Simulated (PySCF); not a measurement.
**C₆H₁₆OSi₂: full NMR table**

| Property | Result |
| --- | --- |
| Formula | C6H16OSi2 |
| SMILES | CC[Si](C)(C)O[SiH]1CC1 |
| Point group of the computed structure | C1 |
| Degrees of unsaturation | 1 |
| Carbon signals | 4 |
| Proton signals | 6 |

Atom-mapped SMILES (the numbers label the heavy atoms): `[CH3:1][CH2:2][Si:3]([CH3:4])([CH3:5])[O:6][SiH:7]1[CH2:8][CH2:9]1`. Each H is labelled by its parent atom. Ha(C8), Ha(C9) are cis to O6 on the ring; Hb(C8), Hb(C9) are trans to O6 on the ring.

Calculated, not measured (PySCF 2.14): shielding tensors at PBE0/pcSseg-1 (GIAO), geometry: GFN2-xTB. One computed conformer, in vacuum, non-relativistic Hamiltonian, rapidly exchanging positions averaged.

References, each an isolated molecule treated in the same way: ¹H (σref 31.72) and ¹³C (σref 186.93) and ²⁹Si (σref 349.16) against TMS; H2O for ¹⁷O (σref 336.08).

| carbon | δC, type | δH (multiplicity) | HMBC from (2–3 bonds) | span of the C tensor (ppm) |
| --- | --- | --- | --- | --- |
| C1 | 8.8, CH3 | 0.88 (m) | H(C2) | 15 |
| C2 | 14.7, CH2 | 0.82 (m) | H(C1), H(C4)/H(C5) | 17 |
| C4/C5 | -0.4, CH3 | 0.09 (s) | H(C2), H(C4)/H(C5) | 13 |
| C8/C9 | -1.2, CH2 | Hb(C8) 0.37 (m); Ha(C8) 0.90 (m) | H(Si7), Ha(C8)/Ha(C9), Hb(C8)/Hb(C9) | 44 |

Other nuclei:
```csv
atoms,nucleus,environment,δ (ppm),σ (ppm)
H(Si7),¹H,"hydrogen on a silicon bonded to 2 C, O, in a 3-membered ring",4.78,26.93
Si3,²⁹Si,"silicon bonded to 3 C, O",14.9,334.3
Si7,²⁹Si,"silicon bonded to 2 C, O, H, in a 3-membered ring",-83.0,432.1
O6,¹⁷O,oxygen bonded to 2 Si,28.2,307.9
```

- Carbon types of the structure: 3 × CH2, 3 × CH3, leaving 1 H on heteroatoms.
- δC 8.8: methyl carbon; saturated and bonded to C and H only.
- δC -0.4: methyl carbon bonded to Si; an electropositive neighbour leaves it electron-rich and shielded.
- δC -1.2: three-membered-ring carbon; carbons of three-membered rings are unusually shielded.
- δH 0.82: hydrogen on an sp3 CH2 bonded to Si; an electropositive neighbour shields it, as in TMS itself.
- δH 0.09: hydrogen on a methyl carbon bonded to Si; an electropositive neighbour shields it, as in TMS itself.

Shifts are as computed. Against solution values, carbons near 30 ppm lie about +3 ppm off and those near 130 ppm about +5 ppm. Of 1211 compounds with measured shifts, 218 miss one by over three times the rms of a fit or turn the order of signals round; such compounds aren't used in these exercises. Experimental scales use liquid or dissolved standards, which lie at an offset from isolated H2O (liquid H2O: subtract about 36 ppm). No couplings were computed; multiplicities are counted from neighbouring protons, with m where these are inequivalent, close in shift, in a saturated or five-membered ring or joined by F or P, and br s for small geminal =CH2 splittings.

The PBE0/pcSseg-1 NMR shielding run behind this (25 atoms in its input) took 61 s on one thread (processor not recorded).
